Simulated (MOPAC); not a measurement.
Input for MOPAC: PM7 on AlH6N (SMILES N.[AlH3]), a point of a bond scan (R = 1.778 Å).

```
PM7 1SCF PRECISE CHARGE=0 THREADS=1
AlH6N

Al    -0.64629367 1    -0.10850671 1     0.47668646 1
H      0.06707896 1    -0.81536488 1     1.71784195 1
H     -1.09282390 1     1.41419768 1     0.65274904 1
H     -1.52516027 1    -1.02710612 1    -0.48912127 1
N      1.00801484 1     0.16923634 1    -0.74348094 1
H      0.55104049 1     0.96292949 1    -2.26736631 1
H      1.44479821 1    -0.71874870 1    -0.97340799 1
H      1.70493426 1     0.75017962 1    -0.28634659 1
```

It printed:

```
*******************************************************************************
 **                                                                           **
 **                              MOPAC v23.2.5                                **
 **                                                                           **
 *******************************************************************************
 ** MOPAC's Digital Object Identifier: https://doi.org/10.5281/zenodo.6511958 **
 **                                                                           **
 ** Please cite the open-source release paper for use of this MOPAC version:  **
 ** J. E. Moussa and J. J. P. Stewart (2026)                                  **
 ** MOPAC: An open-source semiempirical molecular orbital program             **
 ** J. Open Source Softw., 11(119), 8025, https://doi.org/10.21105/joss.08025 **
 *******************************************************************************

                              PM7 CALCULATION RESULTS

 *******************************************************************************
 *  PM7        - The PM7 Hamiltonian to be used
 *
 *
 *
 *                 CHARGE ON SYSTEM = 0
 *
 *
 *
 *  PRECISE    - TIGHTER CRITERIA TO BE USED
 *  1SCF       - DO 1 SCF AND THEN STOP
 *  THREADS=1  - MULTI-THREADING NOT USED
 *  T=         - A TIME OF 172800.0 SECONDS REQUESTED
 *  DUMP=N     - RESTART FILE WRITTEN EVERY 7200.0 SECONDS REQUESTED
 *******************************************************************************
PM7 1SCF PRECISE CHARGE=0 THREADS=1
 AlH6N

   ATOM   CHEMICAL          X               Y               Z
  NUMBER   SYMBOL      (ANGSTROMS)     (ANGSTROMS)     (ANGSTROMS)

     1      Al         -0.64629367  *  -0.10850671  *   0.47668646  *
     2       H          0.06707896  *  -0.81536488  *   1.71784195  *
     3       H         -1.09282390  *   1.41419768  *   0.65274904  *
     4       H         -1.52516027  *  -1.02710612  *  -0.48912127  *
     5       N          1.00801484  *   0.16923634  *  -0.74348094  *
     6       H          0.55104049  *   0.96292949  *  -2.26736631  *
     7       H          1.44479821  *  -0.71874870  *  -0.97340799  *
     8       H          1.70493426  *   0.75017962  *  -0.28634659  *



          CARTESIAN COORDINATES

    NO.       ATOM           X           Y           Z

     1        Al         -0.6463     -0.1085      0.4767
     2         H          0.0671     -0.8154      1.7178
     3         H         -1.0928      1.4142      0.6527
     4         H         -1.5252     -1.0271     -0.4891
     5         N          1.0080      0.1692     -0.7435
     6         H          0.5510      0.9629     -2.2674
     7         H          1.4448     -0.7187     -0.9734
     8         H          1.7049      0.7502     -0.2863

 General Reference for PM7:
 "Optimization of Parameters for Semiempirical Methods VI: More Modifications to the
 NDDO Approximations and Re-optimization of Parameters", J. J. P. Stewart, J. Mol. Mod., 1:32, 19 (2013)
 https://link.springer.com/article/10.1007/s00894-012-1667-x

           Empirical Formula: H6 N Al  =     8 atoms



      MOLECULAR POINT GROUP   :   Cs


      RHF CALCULATION, NO. OF DOUBLY OCCUPIED LEVELS = 7


 -------------------------------------------------------------------------------
 PM7 1SCF PRECISE CHARGE=0 THREADS=1
 AlH6N



     1SCF WAS SPECIFIED, SO BFGS WAS NOT USED
     SCF FIELD WAS ACHIEVED


                              PM7 CALCULATION
                                                       MOPAC v23.2.5 Linux




          FINAL HEAT OF FORMATION =         87.48543 KCAL/MOL =     366.03902 KJ/MOL


          COSMO AREA              =        100.04 SQUARE ANGSTROMS
          COSMO VOLUME            =         83.89 CUBIC ANGSTROMS

          IONIZATION POTENTIAL    =          9.716202 EV
          HOMO LUMO ENERGIES (EV) =         -9.716 -1.707
          NO. OF FILLED LEVELS    =          7
          MOLECULAR WEIGHT        =         47.0356         POINT GROUP:  Cs

          MOLECULAR DIMENSIONS (Angstroms)

            Atom       Atom       Distance
            H     6    H     2     4.39072
            H     8    H     4     3.58302
            H     3    H     7     3.46405


          SCF CALCULATIONS        =          1





   ATOM   CHEMICAL          X               Y               Z
  NUMBER   SYMBOL      (ANGSTROMS)     (ANGSTROMS)     (ANGSTROMS)

     1      Al         -0.64629367  *  -0.10850671  *   0.47668646  *
     2       H          0.06707896  *  -0.81536488  *   1.71784195  *
     3       H         -1.09282390  *   1.41419768  *   0.65274904  *
     4       H         -1.52516027  *  -1.02710612  *  -0.48912127  *
     5       N          1.00801484  *   0.16923634  *  -0.74348094  *
     6       H          0.55104049  *   0.96292949  *  -2.26736631  *
     7       H          1.44479821  *  -0.71874870  *  -0.97340799  *
     8       H          1.70493426  *   0.75017962  *  -0.28634659  *

                             CARTESIAN COORDINATES

   1   Al       -0.646293670    -0.108506710     0.476686460
   2    H        0.067078960    -0.815364880     1.717841950
   3    H       -1.092823900     1.414197680     0.652749040
   4    H       -1.525160270    -1.027106120    -0.489121270
   5    N        1.008014840     0.169236340    -0.743480940
   6    H        0.551040490     0.962929490    -2.267366310
   7    H        1.444798210    -0.718748700    -0.973407990
   8    H        1.704934260     0.750179620    -0.286346590


           Empirical Formula: H6 N Al  =     8 atoms



      MOLECULAR POINT GROUP   :   Cs


                  EIGENVALUES
 -36.09944 -17.79003 -15.37493 -13.61315 -12.54381 -12.30500  -9.71620  -1.70663
   0.85126   3.44515   4.02608   4.46002   4.56878   5.44702  22.22005  22.25033
  24.22176  24.67748  24.70431


              NET ATOMIC CHARGES AND DIPOLE CONTRIBUTIONS

  ATOM NO.   TYPE          CHARGE      No. of ELECS.   s-Pop       p-Pop       d-Pop
    1         Al          -0.290963        3.2910     0.73833     2.05355     0.49909
    2          H          -0.067972        1.0680     1.06797
    3          H          -0.070085        1.0701     1.07008
    4          H          -0.070085        1.0701     1.07008
    5          N          -0.513495        5.5135     1.57136     3.94213
    6          H           0.470942        0.5291     0.52906
    7          H           0.270829        0.7292     0.72917
    8          H           0.270829        0.7292     0.72917
 DIPOLE           X         Y         Z       TOTAL
 POINT-CHG.     4.620     2.089    -6.216     8.022
 HYBRID         0.759    -0.103    -0.066     0.768
 SUM            5.379     1.986    -6.282     8.505


          ATOMIC ORBITAL ELECTRON POPULATIONS

     Atom    s        px        py        pz      x^2-y^2     xz        z^2       yz        xy
    1 Al   0.73833   0.55260   0.82268   0.67827   0.09412   0.15320   0.06212   0.09671   0.09294
    2  H   1.06797
    3  H   1.07008
    4  H   1.07008
    5  N   1.57136   1.35815   1.22476   1.35921
    6  H   0.52906
    7  H   0.72917
    8  H   0.72917

 **********************
 *                    *
 * JOB ENDED NORMALLY *
 *                    *
 **********************




 == MOPAC DONE ==
```

The run finished.

Cost: very roughly 0.04 core-seconds.
